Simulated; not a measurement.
C$_{2}$H$_{3}$O$_{2}$ (SMILES CO[C]=O), doublet, geometry from GFN2-xTB.

The input:
Input:
```yaml
crystal:
  periodic: [false, false, false]
  atoms:
    - {symbol: C, position_ang: [-1.45825576, -0.14179936, -0.06483816]}
    - {symbol: O, position_ang: [-0.14818380, -0.70604145, -0.40397810]}
    - {symbol: C, position_ang: [0.92726073, -0.10816899, -0.07440311]}
    - {symbol: O, position_ang: [1.20790930, 0.90080956, 0.50512524]}
    - {symbol: H, position_ang: [-1.96523348, 0.09259948, -0.99837983]}
    - {symbol: H, position_ang: [-2.00291797, -0.90503546, 0.48592879]}
    - {symbol: H, position_ang: [-1.32368251, 0.75410111, 0.53872168]}
basis:
  gaussian:
    orbitals: aug-cc-pVTZ
magnetization: {spin_polarized: true, initial_magnetization: 1}
correlation: {method: mp2}
```

What does this run give for the SCF-reference <S^2>, total energy, number of basis functions, MP2 correlation energy?


SCF-reference <S^2>: 0.763
total energy: -228.0242 Eh
number of basis functions: 253
MP2 correlation energy: -0.7814 Eh
